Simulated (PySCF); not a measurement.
Frontier orbitals and the lowest excitations

TiCp*I3, C₁₀H₁₅I₃Ti (singlet state).
Cartesian coordinates in Å at the PBE0-D3(BJ)/def2-SVP level; atoms count from 1:
```xyz
29
C10H15I3Ti angstrom
Ti    -0.0037    0.1059   -1.7090
C     -1.5471   -2.2266    0.3886
C     -0.6998   -1.0095    0.2443
C      0.7249   -0.9858    0.2213
C      1.6042   -2.1900    0.1813
C      1.1449    0.3745    0.3212
C      2.5414    0.8653    0.5017
C     -0.0207    1.1918    0.3774
C     -0.0245    2.6603    0.6347
C     -1.1611    0.3375    0.3045
C     -2.5915    0.7566    0.3577
H     -1.6598   -2.4595    1.4614
H     -1.1002   -3.1007   -0.1026
H     -2.5501   -2.0824   -0.0333
H      2.6119   -1.9412   -0.1755
H      1.1962   -2.9622   -0.4866
H      1.6960   -2.6309    1.1881
H      2.7055    1.8250   -0.0069
H      2.7432    1.0141    1.5762
H      3.2786    0.1521    0.1119
H      0.7958    3.1696    0.1112
H      0.0990    2.8433    1.7159
H     -0.9634    3.1287    0.3147
H     -2.7170    1.7984    0.0357
H     -2.9813    0.6658    1.3855
H     -3.2161    0.1293   -0.2941
I      2.3015   -0.0906   -2.8870
I     -0.9425    2.3010   -2.7275
I     -1.3840   -1.6821   -2.9802
```

Method: PySCF, TDDFT wB97X-D/def2-SVPD, vertical, gas phase, core orbitals frozen in the response, def2 core potentials past Kr. Spin–orbit coupling is left out.

Kohn–Sham orbitals with the atoms that hold most of them (Löwdin shares over 4%, at most four atoms):

```csv
orbital,ε (eV),atoms
LUMO+2,-0.90,"Ti1 76%, I27 6%, I28 6%, I29 6%"
LUMO+1,-1.24,"Ti1 69%, I29 10%, I27 6%, I28 6%"
LUMO,-1.24,"Ti1 68%, I28 9%, I27 8%, I29 5%"
HOMO,-8.41,"I29 45%, I28 19%, I27 10%, C3 6%"
HOMO-1,-8.43,"I27 37%, I28 29%, I29 10%, C10 5%"
HOMO-2,-8.46,"I27 36%, I28 35%, I29 26%"
HOMO-3,-9.46,"I27 18%, I28 16%, Ti1 14%, C3 9%"
```

Within 0.005 eV of a neighbour in this list lie LUMO/LUMO+1.

(1) The HOMO–LUMO gap is 7.17 eV. Where does the response calculation put the lowest singlet, and from which orbitals?

Answers

(1) S1 is at 2.68 eV (f = 0.0001), 4.49 eV below the gap, made of HOMO→LUMO/LUMO+1 (≥52%), HOMO-1→LUMO/LUMO+1 (≥36%). 

For S1 the Löwdin share of titanium is at most 7% in HOMO and 69% in LUMO+1 (ligand-to-metal charge transfer by this measure).

Next come S2 at 2.79 eV (f 0.0058), HOMO→LUMO/LUMO+1 (≥87%); S3 at 2.82 eV (f 0.0054), HOMO-1→LUMO/LUMO+1 (≥51%), HOMO→LUMO/LUMO+1 (≥37%); S4 at 2.83 eV (f 0.0051), HOMO-1→LUMO/LUMO+1 (≥75%), HOMO-2→LUMO/LUMO+1 (≥10%); S5 at 2.99 eV (f 0.0004), HOMO→LUMO+2 (49%), HOMO-2→LUMO/LUMO+1 (≥36%).

Orbitals of the list HOMO-3 to LUMO+2 that lie within 0.01 eV of each other are written together with a slash and their weights summed (≥ marks a lower bound); for degenerate orbitals outside that list single weights are arbitrary.

Hardware: an AMD EPYC 9R45 with 2 threads (shared host). Cost: 3.9 min wall, 8.6 min CPU (with the writing of density and orbital grids), 4.6 GiB resident at most.
